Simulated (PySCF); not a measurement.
# A survey of ³¹P NMR shifts

[PySCF 2.14: structure optimised with GFN2-xTB; σ from GIAO-PBE0/pcSseg-1; gas phase; one conformer; equivalent nuclei averaged; no relativistic terms]

Shieldings were converted by a linear fit to measured shifts: ³¹P (scatter 18.1 ppm rms vs H3PO4, solution or neat liquid). Occasional misses reach two or three times the rms, and more in compound classes unlike the fitted ones.

**Question.** Give the ³¹P shifts of `C/C=C/[P@@](C)(=O)P(C)C`, `C=C(C)[P@](C)(=O)P(C)C`, `C=C[P@@](=C)(CP)COC`, `CCP1(=O)CCPCC1`.

**Answer.** 
```csv
compound,environment,δ (ppm)
[CH3:1]/[CH:2]=[CH:3]/[P@@:4]([CH3:5])(=[O:6])[P:7]([CH3:8])[CH3:9],"P4: phosphorus bonded to 2 C, O, P",20.3
[CH3:1]/[CH:2]=[CH:3]/[P@@:4]([CH3:5])(=[O:6])[P:7]([CH3:8])[CH3:9],"P7: phosphorus bonded to 2 C, P",-65.9
[CH2:1]=[C:2]([CH3:3])[P@:4]([CH3:5])(=[O:6])[P:7]([CH3:8])[CH3:9],"P4: phosphorus bonded to 2 C, O, P",26.5
[CH2:1]=[C:2]([CH3:3])[P@:4]([CH3:5])(=[O:6])[P:7]([CH3:8])[CH3:9],"P7: phosphorus bonded to 2 C, P",-68.5
[CH2:1]=[CH:2][P@@:3](=[CH2:4])([CH2:5][PH2:6])[CH2:7][O:8][CH3:9],P3: phosphorus bonded to 4 C,-0.9
[CH2:1]=[CH:2][P@@:3](=[CH2:4])([CH2:5][PH2:6])[CH2:7][O:8][CH3:9],"P6: phosphorus bonded to C, 2 H",-166.6
[CH3:1][CH2:2][P:3]1(=[O:4])[CH2:5][CH2:6][PH:7][CH2:8][CH2:9]1,"P3: phosphorus bonded to 3 C, O, in a 6-membered ring",15.1
[CH3:1][CH2:2][P:3]1(=[O:4])[CH2:5][CH2:6][PH:7][CH2:8][CH2:9]1,"P7: phosphorus bonded to 2 C, H, in a 6-membered ring",-45.4
```

**Question.** Order these by ³¹P shift, lowest first.
A. FC(F)=C(F)/P=C/C(F)(F)F
B. COC(=O)c1cpc(Cl)o1
C. C#CC/P=C(/C)F
D. C#CCn1ccpc1F

**Answer.** D (35.8 ppm, phosphorus bonded to 2 C, in a 5-membered ring), B (111.3 ppm, phosphorus bonded to 2 C, in a 5-membered ring), C (133.8 ppm, phosphorus bonded to 2 C), A (223.4 ppm, phosphorus bonded to 2 C).

Timing: 8 timed runs behind this (PBE0/pcSseg-1 NMR shielding; inputs of 12 to 23 atoms) took 28 s to 2.3 min of wall time each (median 49 s), on one thread of various AMD EPYC and Arm Neoverse processors (where recorded). Some hosts were shared with other jobs.
